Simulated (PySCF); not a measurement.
**TDDFT excited states: C2H6F3GaSe**

Species: Ga(SeMe2)F3, C2H6F3GaSe.
Geometry (PBE0-D3(BJ)/def2-SVP, Å), atoms numbered from 1 in this order:
```
atom  x, y, z in Å
Ga1    0.6310    0.8797   -1.5942
Se2    0.4522    0.6546    0.9065
C3     0.9400   -1.2267    0.8987
C4    -1.4759    0.4465    0.7682
H5     0.4969   -1.6852    0.0053
H6     0.5889   -1.6934    1.8273
H7     2.0357   -1.2699    0.8444
H8    -1.6831   -0.2390   -0.0636
H9    -1.8711    0.0728    1.7207
H10   -1.8809    1.4416    0.5432
F11    2.3376    0.9263   -1.9842
F12   -0.3595    2.2974   -1.8968
F13   -0.1812   -0.6568   -1.9534
```

Method: TDDFT PBE0/def2-SVPD, vertical, gas phase, core orbitals frozen in the response (PySCF). Relativistic effects, spin–orbit coupling among them, are left out although an element past zinc is present.

What does the calculation give for the low-lying excited states?

```
state  E (eV)  λ (nm)  ν̃ (cm⁻¹)       f     main configurations (H = HOMO, L = LUMO)
   S1    6.18   200.5      49880  0.0013                                    H→L (98%)
   S2    6.82   181.8      55020   0.191                                  H→L+1 (96%)
   S3    7.15   173.5      57630  0.0075                                  H→L+2 (96%)
   S4    7.88   157.4      63540   0.038                                  H→L+3 (96%)
   S5    8.09   153.2      65260   0.060                                  H-1→L (81%)
   S6    8.14   152.3      65680  0.0029                  H-2→L+1 (76%), H-1→L+1 (8%)
   S7    8.16   151.9      65840   0.012                                H-1→L+1 (81%)
   S8    8.31   149.2      67010   0.014  H-4→L+1 (51%), H-3→L+1 (14%), H-5→L+1 (12%)
   S9    8.31   149.2      67020   0.020   H-3→L+1 (51%), H-4→L+1 (17%), H-5→L+1 (9%)
  S10    8.42   147.3      67900   0.030                 H-5→L+1 (60%), H-3→L+1 (15%)
  S11    8.45   146.7      68170   0.043                 H-6→L+1 (71%), H-4→L+1 (14%)
  S12    8.55   145.0      68980  0.0009                                  H-2→L (89%)
  S13    8.61   144.1      69400   0.088                     H→L+4 (78%), H-4→L (10%)
  S14    8.64   143.5      69700  0.0051                                  H-3→L (87%)
  S15    8.66   143.1      69880   0.056                   H-1→L+2 (49%), H-4→L (36%)
```

Triplets (Tamm–Dancoff): T1 5.67 eV, H→L (95%); T2 5.84 eV, H→L+1 (83%), H→L+2 (8%); T3 6.59 eV, H→L+2 (84%), H→L+1 (9%); T4 6.88 eV, H-1→L (87%).

The lowest singlet lies at 6.18 eV (200 nm, ultraviolet) and is very weak; its leading configuration is HOMO→LUMO (98%). The strongest level in the table is S2 at 6.82 eV (182 nm, f = 0.191). S8/S9 lie within about 0.01 eV of each other. Löwdin shares by element: HOMO selenium 54%, carbon 15%, gallium 9% (atoms not listed hold the other 22%); LUMO selenium 55%, carbon 27% (atoms not listed hold the other 18%). Of the 15 states listed, 10 reach f = 0.01 and none stays under 0.0005. The oscillator strengths of these states sum to 0.569; summed over the whole spectrum of an exact calculation they would give the number of electrons, 110 (Thomas–Reiche–Kuhn). The listed states span 2.48 eV, and the widest gap between neighbours is 0.73 eV (S3 to S4). The window holds the lowest 15 singlets.

Timing: the TDDFT PBE0/def2-SVPD run behind this (13 atoms in its input) took 70 s of wall time on one thread of Arm Neoverse V2, with a peak memory of 1 GiB. The host was shared with other jobs.
